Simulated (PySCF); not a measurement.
**Mt⁸¹⁺: ionisation energy**

Mt⁸¹⁺ [Ar] 3d10 (1S) → Mt⁸²⁺ [Ar] 3d9 (2D), as a difference of total energies. All numbers are calculated (PySCF 2.14, the spin-free X2C one-electron Hamiltonian (Gaussian nucleus), in an uncontracted even-tempered set (16 s from 30 bohr⁻², ratio 2.5; 13 p from 39 bohr⁻², ratio 2.5; 7 d from 39 bohr⁻², ratio 2.5; 4 f from 150 bohr⁻², ratio 2.7; 3 g from 230 bohr⁻², ratio 2.7)). Correlated levels: outer shells: [Ne] frozen; virtual orbitals above 40 to 60 times the deepest correlated orbital energy dropped. The calculations carry no spin-orbit coupling.

```json
{"method": "UHF", "ionisation energy (eV)": "11637.9"}
{"method": "LDA", "ionisation energy (eV)": "11630.6"}
{"method": "PBE", "ionisation energy (eV)": "11630.1"}
{"method": "PBE0", "ionisation energy (eV)": "11632.7"}
{"method": "r2SCAN", "ionisation energy (eV)": "11634.0"}
{"method": "M06-L", "ionisation energy (eV)": "11637.6"}
{"method": "M06-2X", "ionisation energy (eV)": "11638.1"}
{"method": "MP2 (outer shells)", "ionisation energy (eV)": "11639.6"}
{"method": "SCS-MP2 (outer shells)", "ionisation energy (eV)": "11639.3"}
```

A first-order spin-orbit estimate (lowest level to lowest level, LS coupling) adds -166.2 eV.

Breit and QED terms and the two-electron picture change are absent.

For comparison: 11460 ± 160 eV (theoretical estimate listed by NIST; NIST Atomic Spectra Database, ionization energies).
